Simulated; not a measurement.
# Ligand exchange: BH2(SH) + SnH(SH)3 → BH(SH)2 + SnH2(SH)2

Species: BH2(SH), singlet; SnH(SH)3, singlet; BH(SH)2, singlet; SnH2(SH)2, singlet. The partners trade H for SH: B–H and Sn–SH bonds give way to B–SH and Sn–H.

Shapes, held fixed at every level: PBE0-D4/def2-TZVP. Flexible molecules stand in one conformer, not always the lowest. Programs: an electronic-structure code. Electronic energies: no zero-point or thermal term.

```csv
level,kind,ΔE (kJ/mol),less CCSD(T)/def2-TZVPP,core time (sum over the molecules)
HF/def2-TZVPP,Hartree–Fock,-4.4,+5.4,–
B3LYP-D4/def2-TZVPP,global hybrid,-5.5,+4.3,44 s
PBE0-D4/def2-TZVPP,global hybrid,-10.7,-0.9,27 s
r2SCAN0-D4/def2-TZVPP,global hybrid,-11.0,-1.2,49 s
wB97X-V/def2-TZVPP,range-separated hybrid,-9.3,+0.5,72 s
MP2/def2-SVP,perturbation theory,-17.6,-7.8,–
CCSD(T)/def2-SVP,coupled cluster or CI,-18.6,-8.8,25 s
CCSD(T)/def2-TZVPP,coupled cluster or CI,-9.8,0.0,13 min
```

The highest level, CCSD(T)/def2-TZVPP, gives ΔE = -9.8 kJ/mol; the levels span -18.6 to -4.4. The column of differences is taken from that level and isn't an error. No measured value is set beside it here. For atoms past krypton def2 sets carry core potentials with scalar relativity. Outer-core shells of Sn are correlated, in sets that cover them unevenly. Core time is wall time times threads, on shared x86 and Arm servers, and rough.

Time and hardware: 27 timed runs behind this (inputs of 5 to 8 atoms) needed 0.3 s to 2.6 min of wall time each (median 4.4 s), on 2 to 4 threads of AMD EPYC 7R13 or Arm Neoverse V1 (where recorded). Some hosts were shared, so the times are rough. The program was a development build.
